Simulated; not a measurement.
Energy profile

The step: C₂H₈Si (C[SiH2]C) + H₂O → CH₆OSi ([CH3][SiH2][OH]) + CH₄; bonds formed: Si1–O7, C2–H6; bonds broken: Si1–C2, H6–O7 (atoms numbered as in the saddle structure below).

```
atom    x (Å)    y (Å)    z (Å)
 Si1  -0.8701   0.1124   0.1258
  C2   0.7374  -1.4066   0.1792
  H3  -1.7381  -1.0285  -0.2869
  H4  -1.9415   1.0584   0.6237
  C5  -0.0990   1.1196  -1.2550
  H6   0.6536  -0.3254   1.2425
  O7  -0.0206   0.3586   1.7865
  H8   0.3705  -2.3173   0.6586
  H9   0.6771  -1.5461  -0.9007
 H10   1.8153  -1.3311   0.3958
 H11  -0.8812   1.6686  -1.7853
 H12   0.4620   0.5174  -1.9705
 H13   0.5868   1.8651  -0.8390
 H14   0.2480   1.2549   2.0254
```

Electronic energies by CCSD(T) at an estimated basis limit (MP2 extrapolated from triple and quadruple zeta, plus CCSD(T) − MP2 in triple zeta), on PBE0-D4/def2-TZVP structures; C₂H₁₀OSi, singlet; no counterpoise correction. Computed with an electronic-structure code (basis: def2-TZVPP and def2-QZVPP); correlated methods freeze the cores. Extrapolation: Hartree–Fock as exp(−7.88 √X), correlation as X^−2.97.

Q: Give the profile in kJ/mol, counted from the separated reactants. (An estimate is asked for; the value comes from the calculation.)

A: Computed:
```
                                                                                                                                point  kJ/mol
separated: C₂H₈Si (linked as [CH3][SiH2][CH3]; Si1, C2, H3, H4, C5, H8, H9, H10, H11, H12, H13; singlet) + H₂O (H6, O7, H14; singlet)     0.0
                                                                                                                      start structure   -10.4
                                                                                                                               saddle   203.3
                                                                                                                        end structure  -100.3
 separated: CH₆OSi (linked as [CH3][SiH2][OH]; Si1, H3, H4, C5, O7, H11, H12, H13, H14; singlet) + CH₄ (C2, H6, H8, H9, H10; singlet)   -94.9
```

T1 diagnostic: at most 0.011.

For scale, one of the runs: CCSD(T)/def2-TZVPP, 275 basis functions, launched by `dft run in.yaml --threads 8 --pin off --events-out ev --progress --plain --max-ram 19148MiB`. The run took 110 s on 8 CPU threads of an Intel Xeon (shared host), with 7.6 GiB of host memory at its peak.
